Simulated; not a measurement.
Nd4+, configuration [Kr] 4d10 4f3 5s2 5p5 (not the ground configuration).

Method: Dirac Kohn-Sham, BLYP, spin-unpolarised, spherical densities, point nucleus; open shells fill j = l - 1/2 first; computed with a radial shooting solver on a logarithmic mesh with Libxc functionals.

Energy parts (eV):
total: -261972.13
kinetic: 282574.88
electron-nucleus: -637616.73
Hartree: 99122.68
exchange-correlation: -6052.97

Orbitals (lengths in bohr, moments of r in powers of bohr; <r^-3> diverges for s and p1/2):
orbital	occ.	eigenvalue (eV)	<r>	<1/r>	<r^4>	<r^-3>	small-component weight
1s1/2	2	-43413.83	0.02363	66.07	1.526e-06	-	4.95e-02
2s1/2	2	-7056.741	0.1005	15.64	0.0002479	-	1.08e-02
2p1/2	2	-6678.582	0.08421	15.62	0.0001551	-	1.09e-02
2p3/2	4	-6158.316	0.09063	14.03	0.0001966	7953	1.02e-02
3s1/2	2	-1566.666	0.2660	5.664	0.009932	-	3.35e-03
3p1/2	2	-1405.220	0.2557	5.578	0.009167	-	3.30e-03
3p3/2	4	-1301.393	0.2681	5.181	0.01096	1633	3.10e-03
3d3/2	4	-1020.215	0.2394	5.051	0.008220	270.2	2.98e-03
3d5/2	6	-997.7737	0.2433	4.951	0.008689	243.9	2.93e-03
4s1/2	2	-347.4679	0.6063	2.358	0.2504	-	1.05e-03
4p1/2	2	-286.4945	0.6224	2.253	0.2904	-	9.79e-04
4p3/2	4	-263.8278	0.6503	2.121	0.3457	357.5	9.14e-04
4d3/2	4	-163.5374	0.6973	1.904	0.5157	49.57	7.63e-04
4d5/2	6	-159.5089	0.7072	1.872	0.5452	44.26	7.46e-04
5s1/2	2	-80.5768	1.416	0.9416	7.266	-	2.44e-04
5p1/2	2	-63.1588	1.559	0.8465	11.00	-	2.02e-04
5p3/2	3	-59.5451	1.629	0.8034	13.07	56.93	1.87e-04
4f5/2	3	-44.9231	0.9417	1.367	2.922	5.782	4.25e-04
4f7/2	0	-44.4470	0.9499	1.355	3.029	5.621	4.19e-04

The highest occupied level is 4f5/2 at -44.923 eV. Summed over all electrons, <r^2> = 33.05 bohr^2, which gives a Langevin (diamagnetic) susceptibility term of -26.2 x 10^-6 cm^3/mol.

The calculation behind this needed 0.17 s on one thread (processor not recorded).
